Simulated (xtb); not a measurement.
C₂H₇NOSi₂, SMILES O[SiH2]C1=NC[SiH2]1. All values are semi-empirical tight-binding results from xtb (GFN2-xTB unless named), good for trends rather than for accurate numbers. Geometry optimised at GFN2-xTB. The structure was generated by enumeration, and PubChem lists no compound with its InChIKey, so it may never have been made. Other conformers were not sampled.

Optimised geometry:

```xyz
13

O     -0.7043    -2.6015     0.0000
Si     0.6428    -1.6982     0.0000
C      0.1087     0.1142     0.0000
N     -1.1482     0.3918     0.0000
C     -1.1809     1.8599     0.0000
Si     0.7495     1.9181     0.0000
H     -1.5412    -2.1385     0.0000
H      1.4053    -1.9796     1.2157
H      1.4053    -1.9796    -1.2157
H     -1.7127     2.2244    -0.8801
H     -1.7127     2.2244     0.8801
H      1.3844     2.3976     1.2247
H      1.3844     2.3976    -1.2247
```

Computed properties:
```
Quantity                                          Value
----------------------------------------  -------------
point group as xtb finds it                          Cs
orbital gap                                     2.53 eV
dipole moment                                    2.60 D
zero-point energy                         51.7 kcal/mol
G − E(el) at 298.15 K (modified RRHO)     30.9 kcal/mol
static polarisability (D4 model)             89.0 bohr³
solvation energy, GFN2-xTB/ALPB(water)    -3.4 kcal/mol
solvation energy, GFN2-xTB/ALPB(acetone)  -6.4 kcal/mol
```

Computed atomic charges and the Wiberg bond orders between heavy atoms:
charges (e) O1 -0.47, Si2 0.50, C3 -0.12, N4 -0.28, C5 -0.09, Si6 0.45, H7 0.32, H8 -0.09, H9 -0.09, H10 0.02, H11 0.02, H12 -0.09, H13 -0.09. Bond orders O1–Si2 1.22, Si2–C3 0.85, C3–N4 1.92, N4–C5 1.03, C3–Si6 0.88, C5–Si6 0.88.
